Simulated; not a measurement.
HKO, singlet, geometry from GFN2-xTB (such geometries of metal compounds can be far from the true shape); B3LYP/def2-SV(P) run with an electronic-structure code.

A correct input:

The input:
Input:
```yaml
crystal:
  periodic: [false, false, false]
  atoms:
    - {symbol: K, position_ang: [-0.51599211, -0.25332463, -0.43505305]}
    - {symbol: O, position_ang: [1.04778559, 0.44431587, 0.88093051]}
    - {symbol: H, position_ang: [1.42156540, 1.25864102, 1.21856393]}
basis:
  gaussian:
    orbitals: def2-SV_P_.json
hamiltonian:
  xc: b3lyp
```
The basis file holds def2-SV(P) in the JSON format of the Basis Set Exchange.

It converges to -675.61583 Eh.

Edit:
Input:
```diff
   atoms:
-    - {symbol: K, position_ang: [-0.51599211, -0.25332463, -0.43505305]}
-    - {symbol: O, position_ang: [1.04778559, 0.44431587, 0.88093051]}
-    - {symbol: H, position_ang: [1.42156540, 1.25864102, 1.21856393]}
+    - {symbol: K, position_ang: [-0.97508377, -0.47871417, -0.82213111]}
+    - {symbol: O, position_ang: [1.98002780, 0.83963531, 1.66471740]}
+    - {symbol: H, position_ang: [2.68636927, 2.37848682, 2.30275209]}
 basis:
```

### Question
What does the program do after this edit?

### Answer
Coordinates in bohr were typed under position_ang. The run ends without an error, but with the wrong result: -675.39271 Eh against -675.61583 Eh for the correct input (140.0 kcal/mol).

Edit:
```diff
   atoms:
-    - {symbol: K, position_ang: [-0.51599211, -0.25332463, -0.43505305]}
+    - {symbol: K, position: [-0.51599211, -0.25332463, -0.43505305]}
```

### Question
What happens when this is run?

### Answer
position was typed without its unit. The program stops before any SCF cycle: `Error: invalid value for 'crystal.atoms': an atom of a molecule in open space has symbol and position_ang alone`.

Edit:
```diff
   xc: b3lyp
+total_charge: 1
```

### Question
What happens when this is run?

### Answer
The charge was typed as 1. The run ends without an error, but with the wrong result: -675.34440 Eh against -675.61583 Eh for the correct input (170.3 kcal/mol). Signs: <S^2> 0.75 in place of 0.00.

Edit:
```diff
   xc: b3lyp
+scf: {max_iter: 200}
```

### Question
What happens when this is run?

### Answer
A plane-wave key was typed in a Gaussian-basis run. The program stops before any SCF cycle: `Error: invalid value for 'basis.gaussian': such a run doesn't read scf.max_iter; remove what it names`.
